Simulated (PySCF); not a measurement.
## How methods differ on the ionisation energy of Cm⁸⁸⁺

Cm⁸⁸⁺ [He] 2s2 2p4 (3P) → Cm⁸⁹⁺ [He] 2s2 2p3 (4S), as a difference of total energies. All numbers are calculated (PySCF 2.14, scalar relativity by spin-free X2C-1e, in an even-tempered Gaussian basis (18 s from 77 bohr⁻², ratio 2.2; 13 p from 100 bohr⁻², ratio 2.2; 5 d from 380 bohr⁻², ratio 2.4; 5 f from 570 bohr⁻², ratio 2.4; 4 g from 850 bohr⁻², ratio 2.4)). Correlated levels: nothing frozen; virtual orbitals above 40 to 60 times the deepest correlated orbital energy dropped. The calculations carry no spin-orbit coupling.

| method | ionisation energy (eV) |
| --- | --- |
| UHF | 30052.1 |
| LDA | 30038.8 |
| PBE | 30056.4 |
| PBE0 | 30055.8 |
| r2SCAN | 30061.1 |
| M06-L | 30061.2 |
| TPSS | 30063.4 |
| MP2 (all electrons) | 30054.1 |
| SCS-MP2 (all electrons) | 30054.3 |

Spin-orbit coupling is strong in these open shells (close to jj coupling). The scalar numbers leave it out and a first-order estimate fails, so it can dominate the gap to the real levels.

For this ion Breit and QED terms and the two-electron picture change, all absent here, outweigh the differences among the correlated methods.

For comparison: 28700 ± 300 eV (theoretical estimate listed by NIST; NIST Atomic Spectra Database, ionization energies).
